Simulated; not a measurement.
Pa3+, configuration [Rn] 5f1 6f1 (not the ground configuration).

All-electron calculation, scalar-relativistic Kohn-Sham, PBEsol, spin-polarised, spherical densities, finite nucleus; open shells are filled with parallel spins first (spin-orbit coupling, left out, can overturn this in heavy ions); Fermi nuclear charge, rms radius 5.6995 fm. Program: a radial shooting solver on a logarithmic mesh with Libxc functionals.

Energy parts (eV):
part                       energy
total                  -739658.06
kinetic                 864837.58
electron-nucleus      -1865379.84
Hartree                 273259.57
exchange-correlation    -12375.37

Orbitals (lengths in bohr, moments of r in powers of bohr; r(max) is where P^2 peaks):
orbital,occ.,eigenvalue (eV),<r>,<r^2>,r(max)
1s up,1,-112883.5,0.01388,0.0002703,0.008293
1s down,1,-112883.5,0.01388,0.0002703,0.008293
2s up,1,-21047.00,0.05829,0.004043,0.04915
2s down,1,-21046.99,0.05829,0.004043,0.04915
2p up,3,-17570.66,0.05413,0.003592,0.04185
2p down,3,-17570.66,0.05413,0.003592,0.04185
3s up,1,-5317.546,0.1503,0.02589,0.1390
3s down,1,-5317.450,0.1503,0.02589,0.1390
3p up,3,-4349.189,0.1543,0.02764,0.1414
3p down,3,-4349.090,0.1543,0.02763,0.1414
3d up,5,-3491.304,0.1403,0.02299,0.1155
3d down,5,-3491.227,0.1403,0.02299,0.1155
4s up,1,-1368.021,0.3261,0.1199,0.3097
4s down,1,-1367.955,0.3261,0.1199,0.3097
4p up,3,-1051.315,0.3507,0.1396,0.3305
4p down,3,-1051.258,0.3507,0.1396,0.3305
4d up,5,-726.7235,0.3643,0.1527,0.3337
4d down,5,-726.6616,0.3643,0.1527,0.3337
4f up,7,-380.8457,0.3622,0.1538,0.2906
4f down,7,-380.7503,0.3622,0.1538,0.2906
5s up,1,-325.9686,0.6819,0.5196,0.6462
5s down,1,-325.6369,0.6816,0.5190,0.6461
5p up,3,-228.5715,0.7672,0.6603,0.7177
5p down,3,-228.1253,0.7667,0.6594,0.7173
5d up,5,-124.5606,0.9033,0.9260,0.8144
5d down,5,-123.9858,0.9026,0.9246,0.8137
5f up,1,-31.9660,1.392,2.308,1.085
5f down,0,-31.3226,1.394,2.317,1.085
6s up,1,-75.3251,1.479,2.434,1.371
6s down,1,-74.6898,1.480,2.439,1.372
6p up,3,-50.6990,1.770,3.497,1.617
6p down,3,-50.1494,1.772,3.504,1.619
6f up,1,-11.4698,4.689,24.52,4.363

The highest occupied level is 6f up at -11.470 eV. The configuration is held as typed, so some empty levels lie below it. The spin density at the nucleus is -4.406 e/bohr^3 (1s 0.026, 2s -0.287, 3s -1.961, 4s 1.795, 5s -9.428, 6s 5.448).

Time and hardware: the run behind this took 0.43 s of wall time on one thread (processor not recorded).
